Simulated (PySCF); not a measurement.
## Au(phosphinine)F: computed shieldings and shifts

Au(phosphinine)F, C5H5AuFP, point group Cs.

Bonds: Au1-P2 2.192 Å, Au1-F13 1.943 Å, P2-C3 1.715 Å, P2-C7 1.715 Å, C3-C4 1.391 Å, C4-C5 1.396 Å, C5-C6 1.397 Å, C6-C7 1.392 Å. C3 carries H8; C4 carries H9; C5 carries H10; C6 carries H11; C7 carries H12.

GIAO calculations in PySCF 2.14.0 with density-fitted response routines on the PBE0-D3(BJ)/def2-SVP structure: isolated species, scalar relativity only through the core potential, equivalent atoms averaged; basis pcSseg-1 (def2-TZVP on Au).

Question: Give the isotropic shieldings (ppm) with PBE0, wB97X-D.

Answer: 
```
             atoms                          environment   PBE0  wB97X-D
                P2         phosphorus bonded to 2 C, Au  139.3    124.4
               F13                fluorine bonded to Au  350.6    383.4
             C3/C7             carbon bonded to C, P, H   33.6     30.5
             C4/C6              carbon bonded to 2 C, H   40.3     39.0
                C5              carbon bonded to 2 C, H   51.7     50.4
            H8/H12  hydrogen on a carbon bonded to C, P  22.96    22.98
            H9/H11   hydrogen on a carbon bonded to 2 C  23.12    23.21
               H10   hydrogen on a carbon bonded to 2 C  23.67    23.73
HOMO–LUMO gap (eV)                                    –   5.09     8.40
```

Question: And the chemical shifts, against references computed in the same way?

Answer: 
```tsv
atoms	nucleus, reference	PBE0	wB97X-D
P2	$^{31}$P, H3PO4	170.9	182.8
F13	$^{19}$F, CFCl3	-173.3	-196.3
C3/C7	$^{13}$C, TMS	150.8	154.0
C4/C6	$^{13}$C, TMS	144.1	145.5
C5	$^{13}$C, TMS	132.7	134.2
H8/H12	$^{1}$H, TMS	8.30	8.40
H9/H11	$^{1}$H, TMS	8.15	8.17
H10	$^{1}$H, TMS	7.60	7.65
```

Question: Which part of the shielding of P2 depends on the functional?

Answer: Diamagnetic: PBE0 970, wB97X-D 970 ppm; paramagnetic: PBE0 -831, wB97X-D -846 ppm. The diamagnetic part, set mainly by inner electrons, hardly moves; the paramagnetic part goes with low-lying magnetically allowed excitations and carries the spread.

Au is described by an effective core potential, so it has no shielding of its own here; spin–orbit effects on the atoms bonded to it, which can be large, are absent, and the values of these neighbours are rough. Unscaled 19F shifts against computed CFCl3 carry errors that often reach 10 to 50 ppm. Experimental scales use liquid or dissolved standards, which lie at an offset from isolated H3PO4.

Wall time of the runs with 13 atoms in the input: wB97X-D/pcSseg-1 Au:def2-TZVP NMR shielding, 32 s; PBE0/pcSseg-1 Au:def2-TZVP NMR shielding, 34 s. They ran on one thread of Arm Neoverse V2. This isn't a like-for-like benchmark. The hosts were shared with other jobs.
